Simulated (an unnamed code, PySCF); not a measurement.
Al(Cl)3(OH2) (AlCl3H2O), SMILES O.[Cl][Al]([Cl])[Cl] (of its parts, which are bonded in the computed structure), neutral, multiplicity 1. Atoms are numbered in the order given.

```xyz
7

Al     0.0266    -0.0548     0.0000
Cl     0.1679    -2.1548     0.0000
Cl     0.4765     0.9593     1.8149
Cl     0.4765     0.9593    -1.8149
O     -1.8935     0.3685     0.0000
H     -2.1267     0.8910    -0.7878
H     -2.1267     0.8910     0.7878
```

Coordinates come from a B3LYP-D3(BJ)/def2-SVP optimisation. The structure was generated by enumeration; whether it is a known compound was not checked.

Vertical ionisation energy (IE) and electron affinity (EA) in eV. Rows of orbital energies are one-electron estimates. Where ΔSCF, EOM or ADC give a negative EA the extra electron is unbound and the value depends on the basis.

```
level                                                                        IE     EA
------------------------------------------------------------------------  -----  -----
−ε(HOMO), −ε(LUMO), r2SCAN/def2-TZVP (PySCF)                               7.70   1.10
−ε(HOMO), −ε(LUMO), PBE/def2-TZVP (PySCF)                                  7.33   1.74
ΔSCF, CAM-B3LYP/def2-SVPD (unnamed code), final states of multiplicity 2 and 2  11.17  -0.05
ΔSCF, PBE/def2-SVPD (unnamed code), final states of multiplicity 2 and 2        10.28   0.14
```

Question: What vertical singlet–triplet gap does ΔSCF give with CAM-B3LYP/def2-SVPD (unnamed code) and with PBE/def2-SVPD (unnamed code)? (The exact figures need the calculation; the answer reports its results.)

Answer: 7.20 and 5.99 eV (triplet above singlet where positive).
